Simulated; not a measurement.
Reaction (ligand exchange at a Ge–C bond): `[GeH3][C]#[C][GeH3]` + `[SiH3][SeH]` → `[SiH3][Se][GeH3]` + `C#[C][GeH3]`

Calculated with an electronic-structure code (gas phase, PBE0-D4/def2-TZVP geometries, no zero-point term in ΔE). CCSD(T)/CBS is the MP2 limit (def2-TZVPP, def2-QZVPP) plus CCSD(T) − MP2 in def2-TZVPP, frozen cores. Functionals use def2-TZVPP. B3LYP here is the variant with VWN-RPA as its local correlation; programs differ in this. For Ge, Se outer-core shells are correlated without core-valence functions, which leaves a few kJ/mol of doubt a bond. Scalar relativity is left out up to krypton.

```csv
level,ΔE (kJ/mol),difference from CCSD(T)/CBS
BLYP-D4,-45.7,-0.7
B3LYP-D4,-46.6,-1.6
BHLYP-D4,-49.0,-4.0
ωB97M-V,-45.7,-0.7
BLYP,-40.1,4.9
PBE0,-45.6,-0.6
RPA@PBE/def2-TZVPP,-34.1,10.9
HF/def2-SVP,-37.5,7.5
HF/def2-TZVPP,-41.3,3.7
CCSD(T)/def2-TZVPP,-38.8,6.2
CCSD(T)/CBS,-45.0,0
```

Largest T1 diagnostic among the species: 0.012.

At CCSD(T), def2-SVP lies +9.0 kJ/mol from the extrapolated value and def2-TZVPP +6.2 kJ/mol. The D4 term adds −4.9 kJ/mol with B3LYP and −2.6 kJ/mol with PBE0; it sums over pairs of atoms, weighted by their polarisabilities, and B3LYP, whose exchange is more repulsive, gets the larger term.

CCSD(T)/CBS has its own doubt, a few kJ/mol and more with outer-core shells, so smaller differences from it don't rank the levels.

Wall-clock times of runs on species here (6 to 10 atoms): BLYP-D4/def2-TZVPP single point (4 runs), 0.95 to 1.8 s each; PBE0-D4/def2-TZVP vibrational analysis (4 runs), 33 s to 2.3 min each. They ran on 2 to 4 threads of Arm Neoverse V2 or Intel Xeon Platinum 8581C (where recorded). Some hosts were shared with other jobs. The program was a development build.
